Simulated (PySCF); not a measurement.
# Spin states and ions at one geometry of [WO3(CH3)]−

PySCF 2.14.0, RKS r2SCAN, W def2-SVP with ECP60, O def2-SVP, C def2-SVP, H def2-SVP; non-relativistic Hamiltonian with scalar-relativistic core potentials where named; density fitting; no spin-orbit coupling; singlets restricted, open shells unrestricted. The geometry is relaxed for charge -1, singlet, vacuum:

```xyz
8

W     0.0000    0.0587   -0.2832
O     1.4622    0.3024   -1.2315
O     0.0000    1.0041    1.2017
O    -1.4622    0.3024   -1.2315
C     0.0000   -2.0176    0.3075
H     0.0000   -2.6722   -0.5819
H     0.8941   -2.2570    0.9094
H    -0.8941   -2.2570    0.9094
```

Energies count from the relaxed state; an electron taken off or put on is at rest in vacuum. Charges and spins are Mulliken's.

```json
{"state": "charge -1, singlet, vacuum", "energy (eV)": "0.00", "spin squared": "0.00", "charge on W1 (e)": "0.90", "spin on W1 (e)": "0.00", "dipole about the centre of mass (D)": "2.54"}
{"state": "charge -1, triplet, vacuum", "energy (eV)": "4.88", "spin squared": "2.02", "charge on W1 (e)": "0.75", "spin on W1 (e)": "0.62", "dipole about the centre of mass (D)": "1.19"}
```

Q: What does the state charge 0, doublet, vacuum give?

A: energy (eV) 4.72, spin squared 0.77, charge on W1 (e) 1.13, spin on W1 (e) -0.23, dipole about the centre of mass (D) 2.45.

With an electron taken off (doublet) the charges change, summed by element, by W +0.23 e, O +0.59 e, C -0.01 e, H +0.19 e. The vertical ionisation energy is 4.72 eV, against −ε(HOMO) = 1.60 eV of the relaxed state. The level lies 3.1 eV too high, as is usual for semilocal functionals and global hybrids, which keep a self-interaction error.

Open shells may have lower solutions than those found. Hard to converge, so the more doubtful: charge 0, doublet, vacuum. The basis has no diffuse functions, which an anion needs.

No frequency check is given that shows the relaxed geometry to be a minimum.

Cost: 4 timed runs behind this (inputs of 8 atoms) took 7 s to 2.7 min of wall time each, on 2 threads of AMD EPYC 9R45 (Zen 5). The hosts were shared, so the times are rough.
